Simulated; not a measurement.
The numbers below are computed, except where a source is named.
Neutral moscovium, configuration [Rn] 5f14 6d10 7s2 7p3 (a chosen configuration; the ground configuration is not known). Code: a radial shooting solver on a logarithmic mesh with Libxc functionals. Model: Dirac Kohn-Sham, LDA (Slater exchange, VWN5 correlation), spin-unpolarised, spherical densities, finite nucleus; open shells are shared between the two j in proportion to 2j + 1; Fermi nuclear charge, rms radius 6.1 fm (estimated from 0.836 A^(1/3) + 0.57 fm).

Radial electron density D(r) = 4 pi r^2 rho(r):

| r (bohr) | D(r) (e/bohr) |
|---|---|
| 0.0006063 | 53.95 |
| 0.0008349 | 74.55 |
| 0.001159 | 100.9 |
| 0.001596 | 131.1 |
| 0.002216 | 164.3 |
| 0.003051 | 193.8 |
| 0.004236 | 213.5 |
| 0.00588 | 215.3 |
| 0.008097 | 199.6 |
| 0.01124 | 180.4 |
| 0.01548 | 183.0 |
| 0.02149 | 214.1 |
| 0.02959 | 234.2 |
| 0.04108 | 210.0 |
| 0.05703 | 199.1 |
| 0.07853 | 236.4 |
| 0.109 | 210.6 |
| 0.1501 | 168.8 |
| 0.2084 | 188.6 |
| 0.287 | 121.6 |
| 0.3984 | 79.38 |
| 0.5531 | 74.07 |
| 0.7617 | 42.82 |
| 1.057 | 23.90 |
| 1.456 | 13.21 |
| 2.021 | 5.840 |
| 2.784 | 2.188 |
| 3.864 | 0.7397 |
| 5.364 | 0.2052 |
| 7.387 | 0.03338 |
| 10.26 | 0.002054 |

D(r) has 5 maxima, at r = 0.00513, 0.0294, 0.0858, 0.202, 0.464 bohr, and minima at 0.0129, 0.0514, 0.148, 0.395 bohr, inside which lie 2.30, 10.45, 30.38, 63.79 electrons.

Cost: the calculation behind this took 0.21 s on one thread of Arm Neoverse V2. The host was shared with other jobs.
